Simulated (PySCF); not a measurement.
# How methods differ on the ionisation energy of Sg⁶¹⁺

Sg⁶¹⁺ [Kr] 4d9 [4d3/2^4 4d5/2^5, M_J = 5/2] → Sg⁶²⁺ [Kr] 4d8 [4d3/2^4 4d5/2^4, M_J = 4], as a difference of total energies. Calculation: PySCF 2.14, in an even-tempered Gaussian basis (16 s from 11 bohr⁻², ratio 2.8; 14 p from 14 bohr⁻², ratio 2.8; 9 d from 14 bohr⁻², ratio 2.8; 3 f from 59 bohr⁻², ratio 3); the two-component X2C-1e Hamiltonian. Correlated levels: [Ar] 3d10 frozen; the 88 highest virtual spinors dropped. "Screened" scales the spin-orbit matrix elements by Boettger's factors to mimic the two-electron term; Breit and QED terms are absent.

| method | ionisation energy (eV) |
| --- | --- |
| GHF (spin-free) | 4225.3 |
| GMP2 (spin-free) | 4225.8 |
| GHF (screened spin-orbit) | 4176.7 |
| GMP2 (screened spin-orbit) | 4177.2 |

Breit and QED terms and the two-electron picture change are absent.

The spin-free rows relax to the high-spin LS determinant and lack the spin-orbit shift.

The labels give the starting determinants; with spin-orbit coupling the two ends relaxed to ⟨J²⟩ = 8.75, ⟨L²⟩ = 6.47, ⟨S²⟩ = 1.23 and ⟨J²⟩ = 20.00, ⟨L²⟩ = 13.84, ⟨S²⟩ = 2.13.

For comparison: 4178 ± 12 eV (theoretical estimate listed by NIST; NIST Atomic Spectra Database, ionization energies).
